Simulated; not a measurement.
The numbers below are computed, except where a source is named.
Neutral radium inside a hard spherical wall (all orbitals vanish at R), configuration held at [Rn] 7s2 and not refilled when levels cross. Code: a radial shooting solver on a logarithmic mesh with Libxc functionals. Model: scalar-relativistic Kohn-Sham, LDA (Slater exchange, Perdew-Wang correlation), spin-polarised, spherical densities, finite nucleus; Fermi nuclear charge, rms radius 5.7211 fm. Eigenvalues in eV for spin up, with the zero of energy where the potential of the charges vanishes at infinity; a dash marks a level that is unbound or too diffuse for the functional's potential to be trusted. A positive occupied level is held by the wall or, in an anion where self-interaction has pushed it up, behind a barrier. The pressure on the wall is -dE/dV.

R (bohr) = free: E (hartree) -24950.2139; kinetic (hartree) 28804.452; e(5d) -69.276; e(6s) -35.144; e(6p) -16.713; e(7s) -3.419; e(6d, empty) -1.437; e(7p, empty) -1.060; pressure (GPa) 0
R (bohr) = 20: E (hartree) -24950.2139; kinetic (hartree) 28804.452; e(5d) -69.276; e(6s) -35.144; e(6p) -16.713; e(7s) -3.419; e(6d, empty) -1.437; e(7p, empty) -1.058; pressure (GPa) < 0.0001
R (bohr) = 10: E (hartree) -24950.2086; kinetic (hartree) 28804.497; e(5d) -68.996; e(6s) -34.871; e(6p) -16.450; e(7s) -3.188; e(6d, empty) -1.171; e(7p, empty) -0.438; pressure (GPa) 0.111
R (bohr) = 8: E (hartree) -24950.1831; kinetic (hartree) 28804.650; e(5d) -68.308; e(6s) -34.209; e(6p) -15.823; e(7s) -2.478; e(6d, empty) -0.496; e(7p, empty) 0.972; pressure (GPa) 0.978
R (bohr) = 6: E (hartree) -24950.0327; kinetic (hartree) 28805.351; e(5d) -66.326; e(6s) -32.375; e(6p) -14.131; e(7s) 0.484; e(6d, empty) 1.737; e(7p, empty) 6.104; pressure (GPa) 10.9
R (bohr) = 3: E (hartree) -24944.0328; kinetic (hartree) 28828.521; e(5d) -41.977; e(6s) -11.495; e(6p) 9.350; e(7s) 65.090; e(6d, empty) 38.030; e(7p, empty) 89.943; pressure (GPa) 2500
R (bohr) = 2: E (hartree) -24912.6399; kinetic (hartree) 28933.694; e(5d) 8.046; e(6s) 56.802; e(6p) 96.928; e(7s) 275.56; e(6d, empty) 157.08; e(7p, empty) 329.26; pressure (GPa) 47000
R (bohr) = 1.5: E (hartree) -24826.1181; kinetic (hartree) 29195.640; e(5d) 98.377; e(6s) 231.77; e(6p) 305.32; e(7s) 690.04; e(6d, empty) 399.84; e(7p, empty) 777.99; pressure (GPa) 346000

Timing: 8 timed runs behind this needed 0.36 to 0.43 s of wall time each (median 0.39 s), on one thread (processor not recorded).
